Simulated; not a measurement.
Results of a calculation; reference values are marked as such.
Task: Cm+, configuration [Rn] 5f7 6d2 (not the ground configuration). Level of theory: scalar-relativistic Kohn-Sham, PBE, spin-polarised, spherical densities, finite nucleus; open shells are filled with parallel spins first (spin-orbit coupling, left out, can overturn this in heavy ions); Fermi nuclear charge, rms radius 5.8153 fm (a radial shooting solver on a logarithmic mesh with Libxc functionals). Some entries of the table are withheld. Estimate them.

| orbital | occ. | eigenvalue (Ry) | <1/r> (bohr^-1) | <r^2> (bohr^2) |
|---|---|---|---|---|
| 1s down | 1 | -9459.781 | 132.6 | 0.0002317 |
| 1s up | 1 | -9459.781 | 132.6 | 0.0002317 |
| 2s up | 1 | -1798.817 | 31.29 | 0.003441 |
| 2s down | 1 | -1798.813 | 31.29 | 0.003441 |
| 2p up | 3 | -1472.204 | 25.51 | 0.003149 |
| 2p down | 3 | -1472.201 | 25.51 | 0.003149 |
| 3s up | 1 | -460.9054 | 11.49 | 0.02205 |
| 3s down | 1 | -460.8446 | 11.49 | 0.02205 |
| 3p up | 3 | -371.1185 | 9.879 | 0.02404 |
| 3p down | 3 | -371.0544 | 9.880 | 0.02404 |
| 3d up | 5 | -298.0366 | 9.118 | 0.02010 |
| 3d down | 5 | -297.9856 | 9.118 | 0.02009 |
| 4s up | 1 | -120.8077 | 5.030 | 0.1008 |
| 4s down | 1 | -120.7678 | 5.028 | 0.1008 |
| 4p up | 3 | -91.51083 | 4.377 | 0.1189 |
| 4p down | 3 | -91.47791 | 4.376 | 0.1189 |
| 4d up | 5 | -63.71975 | 3.952 | 0.1291 |
| 4d down | 5 | -63.68295 | 3.952 | 0.1290 |
| 4f up | 7 | -34.92298 | 3.613 | 0.1250 |
| 4f down | 7 | -34.86416 | 3.613 | 0.1249 |
| 5s up | 1 | -27.86444 | 2.298 | 0.4215 |
| 5s down | 1 | -27.66935 | 2.306 | 0.4192 |
| 5p up | 3 | -18.63683 | 1.970 | 0.5392 |
| 5p down | 3 | -18.38371 | 1.979 | 0.5357 |
| 5d up | 5 | -9.36491 | 1.648 | 0.7363 |
| 5d down | 5 | -9.06034 | 1.656 | 0.7316 |
| 6s up | 1 | -4.57941 | 0.9860 | 2.017 |
| 6s down | 1 | -4.27037 | 0.9769 | 2.048 |
| 6p up | 3 | (1) | 0.7711 | (2) |
| 6p down | 3 | (3) | 0.7576 | (4) |
| 5f up | 7 | -0.97849 | 1.094 | 1.832 |
| 5f down | 0 | -0.66176 | 1.076 | 1.991 |
| 6d up | 2 | -0.56535 | 0.4518 | 9.450 |

Result: 
(1) 6p up eigenvalue (Ry): -2.37040
(2) 6p up <r^2> (bohr^2): 3.170
(3) 6p down eigenvalue (Ry): -2.11486
(4) 6p down <r^2> (bohr^2): 3.275

Run time: the run behind this took 0.34 s on one thread (processor not recorded).
